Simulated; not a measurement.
The gradient vanishes at this geometry of C3H9Ga (point group Cs), reached from a start meant as Ga(Me)3 but with the positions of Ga and one C exchanged.

```xyz
13

Ga     1.1517     0.0573     1.5323
C     -1.0386    -1.0511    -0.1279
H     -1.4548    -1.2610    -1.1200
H     -1.8188    -0.5376     0.4418
H     -0.8560    -2.0098     0.3626
C     -0.0126     1.1132    -0.9799
H      0.9018     1.6990    -1.0967
H     -0.7380     1.7434    -0.4564
H     -0.4168     0.9275    -1.9817
C      0.2353    -0.2027    -0.2314
H      2.0860     1.3079     1.7756
H      0.9750    -0.7796    -0.8065
H      0.9858    -1.0066     2.6884
```
Charge 0, spin multiplicity 1.

Minimum or saddle, according to B3LYP (VWN5)/def2-TZVP, restricted?

Minimum, but of another isomer: isopropylgallane, (CH3)2CH–GaH2. Modes (cm⁻¹): 48, 195, 199, 228, 261, 348, 466, 483, 601, 755, 881, 925 (the lowest ones). Another start of this set ends 90.0 kJ/mol lower at this level (the intended structure, SMILES [CH3][Ga]([CH3])[CH3]; C1). The multiplicity was held at 1, as expected for this closed-shell molecule; other spin states were not compared.
